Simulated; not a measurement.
Ionisation ladder of einsteinium, from Es I to Es IV. Each ion is in the ground configuration listed by NIST, and IE = E(next ion) - E(this ion). Method: scalar-relativistic Kohn-Sham, LDA (Slater exchange, Perdew-Wang correlation), spin-polarised, spherical densities, finite nucleus; open shells are filled with parallel spins first (spin-orbit coupling, left out, can overturn this in heavy ions); Fermi nuclear charge, rms radius 5.85 fm (estimated from 0.836 A^(1/3) + 0.57 fm); computed with a radial shooting solver on a logarithmic mesh with Libxc functionals.

| species | configuration | IE, Delta-SCF (eV) | -e(HOMO) (eV) | HOMO | IE, NIST (eV) | kind | error (eV) |
|---|---|---|---|---|---|---|---|
| Es I | [Rn] 5f11 7s2 | 6.651 | 3.869 | 5f down | 6.368 | exp. | +0.282 |
| Es II | [Rn] 5f11 7s1 | 12.964 | 10.097 | 7s up | 12.2 | semi-emp. | +0.764 |
| Es III | [Rn] 5f11 | 25.569 | 18.432 | 5f down | 22.7 | semi-emp. | +2.869 |
| Es IV | [Rn] 5f10 | 40.810 | 32.895 | 5f down | 38.8 | semi-emp. | +2.010 |

Reference values: NIST Atomic Spectra Database (exp. = measured, semi-emp. = semi-empirical, theory = theoretical value adopted there). The ionisation energy per charge of the ion left behind rises most, in proportion, at Es III ([Rn] 5f11), from 6.482 to 8.523 eV. Against the entries that are not theoretical the mean signed error is +7.1 % and the largest +12.6 %. Open shells are spherical and high-spin; term and fine-structure splittings are not resolved. Spin-orbit splitting is averaged out at the scalar-relativistic level.

Run times: 5 timed runs behind this took 0.31 to 3 s of wall time each (median 0.34 s), on one thread (processor not recorded).
